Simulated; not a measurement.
Values are calculated unless marked as measured or tabulated.
All-electron atom: No4+ in [Hg] 5f12 6p5.75 6f0.25 (fractional occupations, a model configuration). Level of theory: Dirac Kohn-Sham, BLYP, spin-unpolarised, spherical densities, point nucleus; open shells fill j = l - 1/2 first (a radial shooting solver on a logarithmic mesh with Libxc functionals).

Normalised radial functions P(r) = r R(r) (large component), r in bohr:

r,6p3/2,6f7/2
0.0009297,0.0017,0.0000
0.001515,0.0040,0.0000
0.002448,0.0092,0.0000
0.003956,0.0208,0.0000
0.006393,0.0445,0.0000
0.01041,0.0881,0.0001
0.01683,0.1483,0.0004
0.0272,0.1859,0.0018
0.04395,0.1013,0.0083
0.07103,-0.1461,0.0305
0.1157,-0.2188,0.0825
0.187,0.2164,0.1312
0.3022,0.1959,0.0614
0.4884,-0.4901,-0.1426
0.7956,0.1144,-0.2165
1.286,0.9546,-0.0062
2.078,0.5881,0.3548
3.358,0.0967,0.5812
5.471,0.0024,0.3311
8.841,0.0000,0.0434

6p3/2: eigenvalue -66.520 eV, 4 radial nodes at r = 0.0547, 0.153, 0.344, 0.759 bohr, <r> = 1.53 bohr, 90 % of the charge inside 2.19 bohr. 6f7/2 (empty): eigenvalue -17.031 eV, 2 radial nodes at r = 0.355, 1.30 bohr, <r> = 3.79 bohr, 90 % of the charge inside 5.49 bohr.

Time and hardware: the run behind this took 0.31 s (wall time) on one thread (processor not recorded).
